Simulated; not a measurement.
Total energies of trans-[Co(CN)2(NH3)4]+ (C2H12CoN6⁺) from the program at PBE0-D4/def2-TZVP, gas phase (1 Eh = 27.2114 eV = 2625.5 kJ/mol). The reference geometry is relaxed at r2SCAN-D4/def2-SVP.

| state | geometry | energy (Eh) |
| --- | --- | --- |
| charge 1 singlet | reference | -1794.04771 |
| charge 2 doublet | reference | -1793.54461 |
| charge 0 doublet | reference | -1794.24754 |
| charge 0 doublet | relaxed at r2SCAN-D4/def2-SVP | -1794.26958 |
| charge 1 triplet | relaxed at r2SCAN-D4/def2-SVP | -1794.01725 |
| charge 1 quintet | relaxed at r2SCAN-D4/def2-SVP | -1793.98167 |

**Question.** Work out the vertical ionisation energy to the doublet.

**Answer.** E(charge 2 doublet) − E(charge 1 singlet) = -1793.54461 − (-1794.04771) = 0.50310 Eh = 13.69 eV. For comparison, −ε of the highest occupied level is 12.16 eV at this level, 1.53 eV less.

**Question.** Work out the vertical electron affinity, to the doublet.

**Answer.** E(charge 1 singlet) − E(charge 0 doublet) = -1794.04771 − (-1794.24754) = 0.19983 Eh = 5.44 eV.

**Question.** Give the fundamental gap IE − EA, the Mulliken electronegativity (IE + EA)/2 and the hardness (IE − EA)/2.

**Answer.** From the values in Eh: IE − EA = 0.50310 − 0.19983 = 0.30327 Eh = 8.25 eV; (IE + EA)/2 = 9.56 eV; (IE − EA)/2 = 4.13 eV. The HOMO–LUMO gap of the same run is 5.80 eV, 2.45 eV smaller than the fundamental gap.

**Question.** How much does the charge 0 doublet relax, and what is the adiabatic electron affinity?

**Answer.** Relaxation: -1794.24754 − (-1794.26958) = 0.02204 Eh = 0.60 eV. Adiabatic electron affinity: 0.22187 Eh = 6.04 eV, without zero-point energy. 

**Question.** Which of the charge 1 states is lowest, and how far above it are the others?

**Answer.** The singlet. triplet: -1794.01725 − (-1794.04771) = 0.03046 Eh = 80.0 kJ/mol; quintet: -1793.98167 − (-1794.04771) = 0.06604 Eh = 173.4 kJ/mol.

The restricted singlet is unstable towards broken spin symmetry in Hartree–Fock (as tested in another run); at PBE0-D4/def2-TZVP this wasn't settled.

Timing: 6 timed runs behind this (PBE0-D4/def2-TZVP single point; inputs of 21 atoms) took 16 s to 3.2 min of wall time each (median 89 s), on 4 threads of Arm Neoverse V2. Launch command: `dft run in.yaml --threads 4 --pin off --events-out ev --progress --plain --max-ram 9574MiB`. The hosts were shared, so the times are rough. The program was a development build.
